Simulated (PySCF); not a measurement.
1,1-difluorotetramethylcyclopropane, C7H12F2.
Numbering: `[CH3:1][C:2]1([CH3:3])[C:4]([CH3:5])([CH3:6])[C:7]1([F:8])[F:9]` (hydrogens: H10, H11, H12 on C1; H13, H14, H15 on C3; H16, H17, H18 on C5; H19, H20, H21 on C6)

The same species was optimised twice, with GFN2-xTB and with PBE0-D3(BJ)/def2-SVP (PySCF), and the same property calculations (PySCF, gas phase) were run on both structures.

```tsv
coordinate	GFN2-xTB	PBE0-D3(BJ)/def2-SVP	change
C2–C4 (Å)	1.534	1.563	+0.029
C4–C7 (Å)	1.498	1.487	-0.011
C2–C7 (Å)	1.498	1.487	-0.011
C7–F8 (Å)	1.354	1.343	-0.011
C7–F9 (Å)	1.354	1.343	-0.011
C4–C5 (Å)	1.516	1.511	-0.005
C4–C6 (Å)	1.516	1.511	-0.005
C1–C2 (Å)	1.515	1.511	-0.004
C2–C3 (Å)	1.515	1.511	-0.004
C2–C7–C4 (°)	61.6	63.4	+1.8
F8–C7–F9 (°)	107.4	109.1	+1.7
C2–C7–F8 (°)	120.6	119.5	-1.1
C4–C7–F8 (°)	120.6	119.6	-1.0
C5–C4–C6 (°)	112.5	113.4	+0.9
C2–C7–F9 (°)	120.5	119.6	-0.9
C4–C7–F9 (°)	120.5	119.6	-0.9
C4–C2–C7 (°)	59.2	58.3	-0.9
```

Rotational constants: A = 1595, B = 1585, C = 1536 MHz (GFN2-xTB) against A = 1603, B = 1586, C = 1556 MHz (PBE0-D3(BJ)/def2-SVP). Point groups within 0.08 Å: C2v and C2v.

On the GFN2-xTB structure: HOMO (eV) -7.52 [PBE0/pcSseg-1]; LUMO (eV) 1.19 [PBE0/pcSseg-1]; dipole (D) 2.38 [PBE0/pcSseg-1]; GIAO shielding of C1/C3/C5/C6 (mean) (ppm) 168.8 [PBE0/pcSseg-1]; GIAO shielding of C2/C4 (mean) (ppm) 158.9 [PBE0/pcSseg-1]; GIAO shielding of C7 (ppm) 62.7 [PBE0/pcSseg-1]; GIAO shielding of F8/F9 (mean) (ppm) 342.1 [PBE0/pcSseg-1].

What do these properties become on the PBE0-D3(BJ)/def2-SVP structure?

```
                                    property          level  on GFN2-xTB  on PBE0-D3(BJ)/def2-SVP  change
                                   HOMO (eV)  PBE0/pcSseg-1        -7.52                    -7.62   -0.10
                                   LUMO (eV)  PBE0/pcSseg-1         1.19                     1.18   -0.01
                                  dipole (D)  PBE0/pcSseg-1         2.38                     2.21   -0.17
energy, GFN2-xTB geometry as zero (kcal/mol)  PBE0/pcSseg-1          0.0                     -0.8    -0.8
  GIAO shielding of C1/C3/C5/C6 (mean) (ppm)  PBE0/pcSseg-1        168.8                    167.3    -1.5
        GIAO shielding of C2/C4 (mean) (ppm)  PBE0/pcSseg-1        158.9                    159.0    +0.1
                  GIAO shielding of C7 (ppm)  PBE0/pcSseg-1         62.7                     65.6    +2.9
        GIAO shielding of F8/F9 (mean) (ppm)  PBE0/pcSseg-1        342.1                    343.3    +1.2
```

The heavy atoms differ by 0.019 Å rms after alignment. Among bonds between heavy atoms C2–C4 changes most (+0.029 Å). Changes are differences of the printed values. Neither structure is proved a minimum here.

Wall times with 21 atoms in the input: PBE0/pcSseg-1 NMR shielding (2 runs), 35 to 39 s each; PBE0-D3(BJ)/def2-SVP geometry optimisation, 2.7 min. They ran on one thread (processor not recorded). Each time covers all that its run computed.
